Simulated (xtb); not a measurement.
CHO₂ (SMILES [O]C=O), doublet, at a GFN2-xTB geometry. Base run: xtb with GFN2-xTB.

Input for xtb:
```
$ xtb mol.xyz --gfn 2 --chrg 0 --uhf 1 --json

# file mol.xyz
4

O      1.15623491    -0.01312691     0.00983414
C     -0.02457140     0.19152173     0.00045866
O     -1.11548103    -0.30452915    -0.01059486
H     -0.17860263     1.39211811     0.00333384
```

Each row names what was changed in the base input (with any setting that the change needs).

```csv
change,ΔE vs base (kcal/mol),SCF cycles,dipole (D)
base,0.000,9,2.44
charge = 0; multiplicity = 6,560.5,10,0.95
charge = -1; multiplicity = 1,-180.6,9,-
charge = 2; multiplicity = 2,992.2,10,-
charge = 1; multiplicity = 3,424.4,9,-
charge = 0; multiplicity = 4,172.1,9,2.04
charge = 1; multiplicity = 1,372.8,10,-
```

All states are at the same geometry, so the differences are vertical. In GFN-xTB differences between charges lack an empirical shift and aren't ionisation energies, and spin states lack spin polarisation.
